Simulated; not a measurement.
1,2-elimination

Start structure (BSiH$_{4}$SF, closed shell), relaxed at PBE0-D4/def2-TZVP:

B1  (-0.726, 0.710, 0.291)
Si2  (0.634, -0.795, 0.367)
S3  (-1.160, 1.606, -1.208)
H4  (-0.329, 0.927, -2.014)
F5  (-1.360, 1.090, 1.396)
H6  (-0.008, -2.048, 0.851)
H7  (1.209, -1.044, -0.983)
H8  (1.740, -0.446, 1.300)
(Å)

The step: BSiH₄SF ([F][B]([SiH3])[SH]) → SiH₄ + BSF; bonds formed: Si2–H4; bonds broken: B1–Si2, S3–H4. Basis: def2-TZVPP and def2-QZVPP; cores frozen in the correlated methods. Extrapolation: Hartree–Fock as exp(−7.88 √X), correlation as X^−2.97. Energies below are by CCSD(T) at an estimated basis limit (MP2 extrapolated from triple and quadruple zeta, plus CCSD(T) − MP2 in triple zeta).

Question: What are the electronic barrier and the energy of the step, from the start structure to the end structure? (To be estimated.)

Answer: The calculation gives: Barrier 2.141 eV; step energy 0.501 eV (uphill); reverse barrier, their difference, 1.640 eV. Barrier and step energy count from the start structure, the reverse barrier from the end structure.

The saddle point: One imaginary mode of 1143i cm⁻¹.
| pair | start (Å) | saddle (Å) | end (Å) |
| --- | --- | --- | --- |
| Si2–H4 | 3.09 | 1.86 | 1.49 |
| B1–Si2 | 2.03 | 2.27 | 3.62 |
| S3–H4 | 1.34 | 1.75 | 3.67 |

Zero-point energy (harmonic, PBE0-D4): ZPE is 1.123 eV at the start and 1.014 eV at the saddle, so the barrier goes from 2.141 to 2.032 eV.

The T1 diagnostic stays at or below 0.019.

Labels in which every atom is bracketed show which atoms are joined, not bond orders.

For scale, one of the runs: CCSD(T)/def2-TZVPP, 202 basis functions, launched by `dft run in.yaml --threads 4 --pin off --events-out ev --progress --plain --max-ram 9574MiB`. Time: 34 s of wall clock on 4 CPU threads of an Arm Neoverse V2; the host was shared. Peak host memory: 2.4 GiB.
